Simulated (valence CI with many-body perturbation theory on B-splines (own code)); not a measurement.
The numbers below are computed, except where a source is named.
**Sensitivity of CI+MBPT for Th84+**

Method: valence CI with perturbative core correlation (CI+MBPT): four valence electrons over a frozen Dirac-Fock core [He], a basis of 6 s, 6 p, 5 d, 3 f, 1 g functions for each j, with the one-electron correlation potential Σ1, the two-electron term Σ2, the three-electron term Σ3, Breit, model QED; selected CI, second order for the rest, scaled by the run's own slope (own B-spline code, finite nucleus).

The last digits are not significant, and no measured levels were compared; by estimate large intervals hold to a few tenths of a per cent, small ones and those within an open d or f shell to about a per cent.

The reference run has the lowest level (2s^2 2p1/2^2) J=0 and an ionisation energy of 29414.3 eV. Its largest variational space holds 7317 state functions.

Levels are named by their leading jj configuration (3d3/2^4 stands for four electrons in 3d with j = 3/2), which in mixed levels can hold well under half, so a name can repeat and another be missing. Letters in brackets count levels of one name in rising energy.

Changed runs:
A. correlating orbitals by l 3 3 3 2 1 → 4 4 3 0 0; averaging of valence orbitals over low configurations on → off
B. hole-hole ladder in Σ2 on → off
C. orbitals per symmetry with explicit Σ2 and valence Breit (the others get mean screening factors) 5 → 2
D. highest l in the core sums 6 → 2 (bad on purpose)

Excitation energies of the reference run in Ry, and shifts in cm⁻¹:

```
                     Level  Reference      A        B      C       D
    (2s^2 2p1/2 2p3/2) J=1     263.10   -538      -64  -2369    +308
    (2s^2 2p1/2 2p3/2) J=2     264.35   +349      -64  -2776    +308
    (2s 2p1/2^2 2p3/2) J=2     294.26   -230     -292  -1390    -376
    (2s 2p1/2^2 2p3/2) J=1     302.77  +1005     -292   -281    -376
        (2s^2 2p3/2^2) J=2     530.76   -143      -87  -3458    +605
        (2s^2 2p3/2^2) J=0     536.97   +478     +1.7  -1605    +606
(2s 2p1/2 2p3/2^2) J=2 [a]     554.90   -896     -361  -3212     -68
    (2s 2p1/2 2p3/2^2) J=3     558.32   +254     -361  -4374     -68
    (2s 2p1/2 2p3/2^2) J=0     565.18   +596     -270   -614     -68
(2s 2p1/2 2p3/2^2) J=1 [a]     567.34   +698     -359  -2621     -68
(2s 2p1/2 2p3/2^2) J=2 [b]     567.74  +1545     -361  -2914     -68
(2s 2p1/2 2p3/2^2) J=1 [b]     568.23   +927     -272  -1574     -68
    Ionisation energy (eV)    29414.3  -0.25  -0.0078   -0.6  +0.087
```

Time and hardware: 5 timed runs behind this needed 3.6 to 4.4 s of wall time each (median 3.8 s), on one thread of Intel Xeon 6975P-C (Granite Rapids). The hosts were shared with other jobs.
